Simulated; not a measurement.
Species: Ra XIV. Configuration: [Xe] 4f14 5d7 (the NIST ground configuration). Method: Dirac Kohn-Sham, PBE, spin-unpolarised, spherical densities, point nucleus; open shells are shared between the two j in proportion to 2j + 1; computed with a radial shooting solver on a logarithmic mesh with Libxc functionals.

Unscreened Slater integrals over Kohn-Sham orbitals (cm^-1). Large and small components are both included. Empty in this configuration: 6s1/2.

integral          value
F0(5d5/2,5d5/2)  212110
F2(5d5/2,5d5/2)  113620
F4(5d5/2,5d5/2)   77927
F0(5d5/2,5d3/2)  214590
F2(5d5/2,5d3/2)  114800
G2(5d5/2,5d3/2)  114520
G4(5d5/2,5d3/2)   78546
F0(5d5/2,5p3/2)  224420
F2(5d5/2,5p3/2)  119000
G1(5d5/2,5p3/2)  149360
G3(5d5/2,5p3/2)   94749
F0(5d5/2,5p1/2)  232150
G3(5d5/2,5p1/2)   88350
F0(5d5/2,6s1/2)  163230
G2(5d5/2,6s1/2)   30645
F0(5d3/2,5d3/2)  217200
F2(5d3/2,5d3/2)  116220
F0(5d3/2,5p3/2)  227530
F2(5d3/2,5p3/2)  121310
G1(5d3/2,5p3/2)  153480
G3(5d3/2,5p3/2)   97426
F0(5d3/2,5p1/2)  235750
G1(5d3/2,5p1/2)  146470
F0(5d3/2,6s1/2)  164150
G2(5d3/2,6s1/2)   28379
F0(5p3/2,5p3/2)  239940
F2(5p3/2,5p3/2)  130090
F0(5p3/2,5p1/2)  250110
G2(5p3/2,5p1/2)  129730
F0(5p3/2,6s1/2)  167760
G1(5p3/2,6s1/2)   18351
F0(5p1/2,5p1/2)  262480
F0(5p1/2,6s1/2)  170710
G1(5p1/2,6s1/2)   15418
F0(6s1/2,6s1/2)  142380

Run time: the run behind this took 0.2 s on one thread (processor not recorded).
